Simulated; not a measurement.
`[OH][AlH][SiH3]` + `BCN=C` → `C=[N][Al]([OH])[SiH3]` + `BC`  (redistribution)

Isolated molecules relaxed with PBE0-D4/def2-TZVP; ΔE leaves out vibrations. CBS: MP2 limit from def2 TZ/QZ plus the TZ coupled-cluster correction, frozen cores. This one scheme is used for every species. Functionals use def2-TZVPP. One conformer a species, not always the lowest.

```json
{"species": "`[OH][AlH][SiH3]`", "r2SCAN-D4 energy (Eh)": "-610.15014"}
{"species": "`BCN=C`", "r2SCAN-D4 energy (Eh)": "-159.32154"}
{"species": "`C=[N][Al]([OH])[SiH3]`", "r2SCAN-D4 energy (Eh)": "-703.61296"}
{"species": "`BC`", "r2SCAN-D4 energy (Eh)": "-65.91263"}
```

(1) Work out ΔE.

Largest T1 diagnostic among the species: 0.014.

Results:

(1) ΔE = (-703.61296) + (-65.91263) − (-610.15014) − (-159.32154) = -0.05391 Eh = -1.47 eV. CCSD(T)/CBS gives -1.42 eV.

Wall times of runs on species here: PBE0-D4/def2-TZVP vibrational analysis (3 runs), 38 s to 2.1 min each. They ran on 2 threads of Arm Neoverse V1 (where recorded). Some shared hosts; development build.
